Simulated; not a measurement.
**Ligand exchange: C2H9NSi + C4H10O → C2H8OSi + C4H11N**

Species: C2H9NSi `CC[SiH2]N`, singlet; C4H10O (1-butanol) `CCCCO`, singlet; C2H8OSi `CC[SiH2]O`, singlet; C4H11N `CCCCN`, singlet. The partners trade NH2 for OH: Si–NH2 and C–OH bonds give way to Si–OH and C–NH2.

Shapes, held fixed at every level: PBE0-D4/def2-TZVP. Flexible molecules stand in one conformer, not always the lowest. Programs: an electronic-structure code. Electronic energies: no zero-point or thermal term.

Problem. Estimate ΔE of this reaction.

Solution. The highest level, CCSD(T)/CBS estimate, gives ΔE = -53.3 kJ/mol; the levels span -53.3 to -48.5. The column of differences is taken from that level and isn't an error. No measured value is set beside it here. The CBS estimate extrapolates MP2 from def2-TZVPP and def2-QZVPP and adds CCSD(T) − MP2 in the triple-zeta set, cores frozen. Core time is wall time times threads, on shared x86 and Arm servers, and rough.

```csv
level,kind,ΔE (kJ/mol),less CCSD(T)/CBS estimate,core time (sum over the molecules)
HF/def2-TZVPP,Hartree–Fock,-48.8,+4.5,–
PBE-D4/def2-TZVPP,GGA,-48.5,+4.8,65 s
B3LYP-D4/def2-TZVPP,global hybrid,-51.5,+1.8,2.3 min
wB97M-V/def2-TZVPP,range-separated hybrid,-51.7,+1.6,4.6 min
wB97X-V/def2-TZVPP,range-separated hybrid,-50.9,+2.4,3.2 min
CCSD/def2-TZVPP,coupled cluster or CI,-53.1,+0.2,–
CCSD(T)/CBS estimate,coupled cluster or CI,-53.3,0.0,4.1 h
```

Cost: 23 of the runs behind this (inputs of 12 to 16 atoms) took 1.2 s to 16 min of wall time each (median 7 s), on 4 threads of various Arm Neoverse and Intel Xeon processors. For example: PBE-D4/def2-TZVPP single point (4 runs), 1.2 to 3.2 s each; CCSD(T)/def2-TZVPP single point (4 runs), 39 s to 16 min each. The times give a sense of scale, and aren't a controlled comparison. The hosts were shared, and the program was a development build.
